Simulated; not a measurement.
Q: All-electron atom: Rn42+ in [Kr] 4d8. Method: scalar-relativistic Kohn-Sham, LB94 model potential, spin-polarised, spherical densities, finite nucleus; open shells are filled with parallel spins first (spin-orbit coupling, left out, can overturn this in heavy ions); Fermi nuclear charge, rms radius 5.6915 fm; computed with a radial shooting solver on a logarithmic mesh with Libxc functionals. Some entries of the table are withheld. Estimate them.

| orbital | occ. | eigenvalue (eV) | <r> (bohr) |
|---|---|---|---|
| 1s down | 1 | -100760.5 | 0.01502 |
| 1s up | 1 | -100760.4 | 0.01502 |
| 2s up | 1 | -19926.89 | 0.06316 |
| 2s down | 1 | -19926.10 | 0.06316 |
| 2p up | 3 | -17198.18 | 0.05790 |
| 2p down | 3 | -17197.63 | 0.05789 |
| 3s up | 1 | -6307.678 | 0.1619 |
| 3s down | 1 | -6307.013 | 0.1619 |
| 3p up | 3 | -5532.803 | 0.1641 |
| 3p down | 3 | -5532.144 | 0.1642 |
| 3d up | 5 | -4798.752 | 0.1486 |
| 3d down | 5 | -4797.238 | 0.1487 |
| 4s up | 1 | -2741.547 | 0.3335 |
| 4s down | 1 | -2737.958 | 0.3333 |
| 4p up | 3 | (1) | (2) |
| 4p down | 3 | (3) | (4) |
| 4d up | 5 | -2178.322 | 0.3492 |
| 4d down | 3 | -2174.804 | 0.3490 |

A: 
(1) 4p up eigenvalue (eV): -2465.027
(2) 4p up <r> (bohr): 0.3488
(3) 4p down eigenvalue (eV): -2461.261
(4) 4p down <r> (bohr): 0.3487

Run time: the calculation behind this needed 0.33 s of wall time on one thread (processor not recorded).
